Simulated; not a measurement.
Reactions of AlClH₄OSi (`[OH][Al]([SiH3])[Cl]`).

Calculated with an electronic-structure code (gas phase, PBE0-D4/def2-TZVP geometries, no zero-point term in ΔE). CCSD(T)/CBS is the MP2 limit (def2-TZVPP, def2-QZVPP) plus CCSD(T) − MP2 in def2-TZVPP, frozen cores. This one scheme is used for every species. DFT in def2-TZVPP. Elements past krypton have def2 core potentials. For Cd, Ge, Sn outer-core shells are correlated without core-valence functions, which leaves a few kJ/mol of doubt a bond. Scalar relativity is left out up to krypton. Each species was taken in one conformer, which may not be the lowest.

```tsv
reaction	CCSD(T)/CBS(def2) (kJ/mol)
`[OH][Al]([SiH3])[Cl]` + `COB(C)O` → `COB(C)O[SiH3]` + `[OH][AlH][Cl]`	-78
`[OH][Al]([SiH3])[Cl]` + NH₃ → `[NH2][Al]([OH])[SiH3]` + HCl	79
`[OH][Al]([SiH3])[Cl]` + `[SiH3][AlH][SnH3]` → `[SiH3][Al]([Cl])[SnH3]` + `[OH][AlH][SiH3]`	3
`[OH][Al]([SiH3])[Cl]` + `BN(C)CC` → `C[CH2][Al]([OH])[Cl]` + `BN(C)[SiH3]`	-77
`[OH][Al]([SiH3])[Cl]` + `N=C=O` → `O=C=N[SiH3]` + `[OH][AlH][Cl]`	-76
`[OH][Al]([SiH3])[Cl]` + `CC(C)Cl` → `[CH3][Al]([SiH3])[Cl]` + `CC(O)Cl`	175
`[OH][Al]([SiH3])[Cl]` + `[CH3][Ge]([OH])([OH])[Cl]` → `[SiH3][Al]([Cl])[Cl]` + `[CH3][Ge]([OH])([OH])[OH]`	?
`[OH][Al]([SiH3])[Cl]` + `[OH][Cd][OH]` → `[OH][Cd][O][SiH3]` + `[OH][AlH][Cl]`	-96
`[OH][Al]([SiH3])[Cl]` + `OCC#CF` → `O[CH2][Al]([OH])[Cl]` + `FC#C[SiH3]`	?
`[OH][Al]([SiH3])[Cl]` + `C[CH2][SnH3]` → `[OH][Al]([SiH3])[SnH3]` + `CCCl`	?
```

Fill in the missing values. (Best estimate.)

Computed: `[OH][Al]([SiH3])[Cl]` + `[CH3][Ge]([OH])([OH])[Cl]` → `[SiH3][Al]([Cl])[Cl]` + `[CH3][Ge]([OH])([OH])[OH]`: +14.9 kJ/mol; `[OH][Al]([SiH3])[Cl]` + `OCC#CF` → `O[CH2][Al]([OH])[Cl]` + `FC#C[SiH3]`: -36.0 kJ/mol; `[OH][Al]([SiH3])[Cl]` + `C[CH2][SnH3]` → `[OH][Al]([SiH3])[SnH3]` + `CCCl`: +158.5 kJ/mol.

Largest T1 diagnostic: 0.018, for `N=C=O`.

Wall times of runs on species here (2 to 15 atoms): PBE0-D4/def2-TZVPP single point (29 runs), 0.2 to 17 s each on 2 to 4 threads, plus one NVIDIA H100 GPU for one of the runs; PBE0-D4/def2-TZVP vibrational analysis (26 runs), 1.5 s to 17 min each on 2 to 4 threads. They ran on various AMD EPYC, Arm Neoverse and Intel Xeon processors (where recorded). Some hosts and some GPUs were shared, and the program was a development build.
